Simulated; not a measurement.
Reactions of CH$_{3}$AlClFSi, SMILES `[F][Al]1[CH2][SiH]1Cl`.

Calculated with an electronic-structure code (gas phase, PBE0-D4/def2-TZVP geometries, no zero-point term in ΔE). CCSD(T)/CBS is the MP2 limit (def2-TZVPP, def2-QZVPP) plus CCSD(T) − MP2 in def2-TZVPP, frozen cores. This one scheme is used for every species, atoms too. DFT in def2-TZVPP. No spin–orbit coupling; open shells (•) take unrestricted orbitals. Spin–orbit coupling would lower the free atoms: a little for Al, C, Cl, F, Si.

```csv
reaction,B2PLYP (kJ/mol),CCSD(T)/CBS(def2) (kJ/mol)
`[F][Al]1[CH2][SiH]1Cl` + H₂ → `[F][Al]1[CH2][SiH2]1` + HCl,78,80
`[F][Al]1[CH2][SiH]1Cl` + `[SiH]Cl` → `Cl[SiH]1[CH2][AlH]1` + `F[Si]Cl`,-8,-7
`[F][Al]1[CH2][SiH]1Cl` → `F[Si]1(Cl)[CH2][AlH]1`,45,44
`[F][Al]1[CH2][SiH]1Cl` + H₂ → `Cl[SiH]1[CH2][AlH]1` + H–F,167,161
`[F][Al]1[CH2][SiH]1Cl` → Al• + C• + Cl• + F• + 3 H• + Si•,2708,2761
```

Largest T1 diagnostic: 0.018, for Al•.

Wall times of runs on species here: MP2/def2-QZVPP single point (4 runs), 11 to 35 s each. They ran on 2 threads of various AMD EPYC, Arm Neoverse and Intel Xeon processors. Shared hosts; development build.
